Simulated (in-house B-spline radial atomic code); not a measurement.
Ionising Md with different functionals

Computed with a radial B-spline atomic code at the basis-set limit: four-component Dirac-Coulomb Hamiltonian, Fermi nucleus of rms radius 5.89206 fm, spin-restricted, spherical fractional occupations for the functionals, and exact exchange of hybrids averaged over the configuration. The ionisation energy is the difference of two self-consistent energies, [Rn] 5f13 7s2 → [Rn] 5f13 7s1, without Breit or QED terms; ε is the level of the shell that loses the electron (mean over j).

```csv
method,rung,ΔSCF (eV),-ε(7s) (eV)
B97-1,global hybrid,?,?
CAM-B3LYP,range-separated hybrid,6.63,5.63
wB97X,range-separated hybrid,6.64,6.49
HSE06,range-separated hybrid,?,?
```

**Question.** What does HSE06 give?

**Answer.** ΔSCF 6.63 eV, and -ε(7s) = 4.34 eV.

**Question.** What does B97-1 give?

**Answer.** ΔSCF 6.59 eV, and -ε(7s) = 4.50 eV.

**Question.** Among the functionals, which spreads more, the ΔSCF values or the orbital energies?

**Answer.** The orbital energies: ΔSCF values span about 0.04 eV and the orbital energies 2.14 eV; here energy differences depend much less on the functional than eigenvalues do.

**Question.** How do they compare with the NIST value?

**Answer.** NIST lists 6.58 eV ± 0.07 (semi-empirical, ground level to ground level). Errors run from +0.01 to +0.06 eV; all lie within about twice that uncertainty, so the table can't rank the methods.

Run times: 4 timed runs behind this took 4.5 to 22 s of wall time each, on one thread (processor not recorded).
